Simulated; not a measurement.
Computed with an electronic-structure code on PBE0-D4/def2-TZVP structures; ΔE is electronic, products minus reactants. CCSD(T)/CBS is the MP2 limit (def2-TZVPP, def2-QZVPP) plus CCSD(T) − MP2 in def2-TZVPP, frozen cores. DFT in def2-TZVPP. B3LYP here is the variant with VWN-RPA as its local correlation; programs differ in this. For Br outer-core shells are correlated without core-valence functions, which leaves a few kJ/mol of doubt a bond. Scalar relativity is left out up to krypton. One conformer a species, not always the lowest.

`[CH3][Al-]1([Cl])[O]C=CC=[O+]1` + HBr → `[CH3][Al]([Cl])[Br]` + `O=C/C=C\O`  (ligand exchange at the Al–O bond)

`[CH3][Al-]1([Cl])[O]C=CC=[O+]1`:

Z-matrix (Å, degrees):
```
C
Al 1 1.934
H 1 1.094 2 112.1
H 1 1.094 2 111.2 3 -120.4
H 1 1.094 2 111.2 3 120.4
O 2 1.835 1 112.9 3 53.3
Cl 2 2.122 1 120.0 3 -179.9
O 2 1.835 1 112.9 3 -53.1
C 6 1.267 2 125.3 1 -130.3
C 8 1.267 2 125.3 1 130.3
C 9 1.389 6 125.7 2 7.5
H 9 1.094 6 115.7 2 -173.5
H 10 1.094 8 115.7 2 173.5
H 11 1.080 9 119.2 6 179.9
```

HBr:

Z-matrix (Å, degrees):
```
Br
H 1 1.420
```

`[CH3][Al]([Cl])[Br]`:

Z-matrix (Å, degrees):
```
C
Al 1 1.929
H 1 1.091 2 111.8
H 1 1.094 2 110.3 3 121.0
H 1 1.094 2 110.3 3 -121.0
Cl 2 2.091 1 121.0 3 179.9
Br 2 2.249 1 122.4 3 -0.1
```

`O=C/C=C\O`:

```xyz
9

O     0.465    0.773   -1.512
C    -0.581    0.684   -0.862
C    -0.679   -0.028    0.372
C     0.434   -0.641    0.861
O     1.593   -0.615    0.261
H    -1.490    1.177   -1.246
H    -1.616   -0.080    0.908
H     0.429   -1.199    1.794
H     1.445   -0.071   -0.577
```

Question: Is it downhill or uphill in electronic energy at CCSD(T)/CBS, and by how much? (Best estimate.)

Answer: The calculation gave: Uphill: ΔE = +98.3 kJ/mol.

Question: What do these levels give: LDA (SPW92), r2SCAN-D4, B3LYP-D4, r2SCANh-D4, r2SCAN0-D4, BLYP, B3LYP, r2SCAN0, LC-ωPBE, CCSD/def2-SVP, CCSD/def2-TZVPP, SCS-MP2/def2-QZVPP? (An estimate is asked.)

Answer: the program gave: LDA (SPW92) 86.2, r2SCAN-D4 99.6, B3LYP-D4 104.9, r2SCANh-D4 101.4, r2SCAN0-D4 104.0, BLYP 82.7, B3LYP 92.6, r2SCAN0 100.8, LC-ωPBE 94.4, CCSD/def2-SVP 109.1, CCSD/def2-TZVPP 104.7, SCS-MP2/def2-QZVPP 98.8 kJ/mol.

Largest T1 diagnostic among the species: 0.018.

From PBE to PBE0 (25 % exact exchange), in def2-TZVPP and without D4, ΔE moves by +10.7 kJ/mol. The D4 term adds +12.3 kJ/mol with B3LYP and +7.2 kJ/mol with PBE0; it sums over pairs of atoms, weighted by their polarisabilities, and B3LYP, whose exchange is more repulsive, gets the larger term. Leaving LDA and LC-ωPBE aside and taking each functional with its dispersion term where it has one, the values, not all of them listed here, spread over 32.1 kJ/mol, from PBE-D4 to BHLYP-D4. LDA lies +11.0 kJ/mol from PBE without D4.

Wall times of runs on species here (2 to 14 atoms): LC-wPBE/def2-TZVPP single point (2 runs), 0.55 to 4.9 s each on 2 threads, plus one NVIDIA H100 GPU for one of the runs; PBE-D4/def2-TZVPP single point (4 runs), 0.55 to 6 s each on 2 threads, plus one NVIDIA H100 GPU for one of the runs; B3LYP-D4/def2-TZVPP single point (4 runs), 0.55 to 9 s each on 2 threads, plus one NVIDIA H100 GPU for one of the runs; r2SCAN0-D4/def2-TZVPP single point (4 runs), 0.9 to 12 s each on 2 threads, plus one NVIDIA H100 GPU for one of the runs; MP2/def2-QZVPP single point (3 runs), 9.5 to 31 s each on 2 threads, plus one NVIDIA H100 GPU for one of the runs; PBE0-D4/def2-TZVP vibrational analysis (4 runs), 3.5 s to 3.4 min each on 2 threads, plus one NVIDIA H100 GPU for one of the runs. The processor was AMD EPYC 7R13 (where recorded). Some hosts and some GPUs were shared with other jobs. The program was a development build.
